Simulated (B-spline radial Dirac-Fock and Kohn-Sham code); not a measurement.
# Satellites and hypersatellites of the K lines of U⁺

System: U⁺, [Rn] 5f3 7s2.

Calculated with a radial atomic solver, using Dirac-Fock ΔSCF + Breit + QED. Each two-hole energy is an average over J within one jj subconfiguration, not an observable level; in light atoms, where LS coupling holds, the j-resolved values are not observed lines, and for a K spectator the Kα1 hypersatellite is nearly forbidden. Electron correlation is not included.

Lines without a spectator: Kα2 (K-L2) 94643.4 eV, Kα1 (K-L3) 98425.2 eV, Kβ3 (K-M2) 110403.0 eV, Kβ1 (K-M3) 111282.0 eV. Shifts in eV with one spectator hole (a dash: not computed, or left out as unreliable):

| spectator hole | Kα2 | Kα1 | Kβ3 | Kβ1 |
| --- | --- | --- | --- | --- |
| K (1s) | +1401.2 | +1576.6 | +1835.4 | +1877.6 |
| L2 (2p1/2) | +197.8 | +287.3 | – | +495.4 |
| L3 (2p3/2) | +111.8 | +136.9 | +308.2 | – |
| M2 (3p1/2) | – | +49.4 | +83.8 | +100.6 |
| M3 (3p3/2) | +18.91 | – | +58.3 | +61.6 |
| M4 (3d3/2) | +5.38 | +2.93 | – | – |
| M5 (3d5/2) | -1.04 | +4.69 | – | – |
